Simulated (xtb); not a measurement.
CsI, triplet, at the geometry of the source list (GFN-xTB shapes and energies of metal compounds can be far from the true ones) (a higher spin typed on purpose: for a closed-shell molecule this is an excited state).

The xtb input:
```
$ xtb mol.xyz --gfn 0 --uhf 2 --json

# file mol.xyz
2

Cs    -1.12140000    -0.79660000    -0.95550000
I      1.12140000     0.79660000     0.95550000
```

Task: Predict the total energy from GFN0-xTB (xtb).

Result: -3.8689 Eh

Task: What partial charges in atom order does GFN0-xTB give?

Result: Cs1 0.47, I2 -0.47 (from the method's electronegativity-equilibration model, which sees the geometry and total charge but not the spin, so they don't describe the triplet's own electron density)
